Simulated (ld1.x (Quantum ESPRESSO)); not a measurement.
**Configuration tests for Ra (TM)**

- Element: Ra (Z = 88)
- Generator: ld1.x (Quantum ESPRESSO) 7.5
- Type: norm-conserving Troullier–Martins (Kleinman–Bylander form)
- Functional: PBE
- Relativity: fully relativistic
- Frozen core: [Xe] 4f14 5d10
- Valence charge: 10
- Reference configuration: 6s2 6p6 6d0 7s1 7p1
- Partial waves: 6s (bound): rc 2.95 bohr; 6p (bound): rc 2.05 bohr; 6d (bound, empty): rc 4.20 bohr
- Local potential: all-electron potential smoothed inside 3.75 bohr (lloc = -2)
- Core correction: a·sin(br)/r model core inside 1.80 bohr

Open shells are filled in proportion to 2j + 1 (rel_dist='average').

Occupied shells without a wave of their own: 7p, 7s. They enter only through the test configuration that unscreens the potential, and ld1.x also counts them in the model core charge.

Energies are relative to the spin-unpolarised reference configuration 6s2 6p6 6d0 7s1 7p1; without spin polarisation the order of configurations can differ from experiment. The frozen-core shift is the all-electron ΔE with the core orbitals held at their reference shape minus the fully relaxed ΔE.

ld1.x takes every shell without a wave as core, so the model core holds the 7p, 7s electrons as well and exchange and correlation see them twice. This cancels in the reference configuration, but the file is broken for other ones, and its errors say nothing about a proper core correction.

```tsv
valence configuration	charge	ΔE all-electron (eV)	error AE − PS (meV)	frozen-core shift (meV)
6s2 6p6 6d0 7s2 7p0	0	-2.302	-198	+0.1
6s2 6p6 6d0 7s1 7p0	+1	3.140	-58	+0.2
6s2 6p6 6d0 7s0 7p0	+2	13.271	+47	+0.7
6s2 6p6 6d0.5 7s1.5 7p0	0	-1.313	-87	+0.1
6s2 6p6 6d1 7s1 7p0	0	-0.319	+13	+0.2
6s2 6p5 6d0 7s2 7p0	+1	18.905	-311	+12
6s1 6p6 6d0 7s2 7p0	+1	37.431	-512	+50
```

The calculation behind this took 4.2 s of wall time on one thread (processor not recorded).
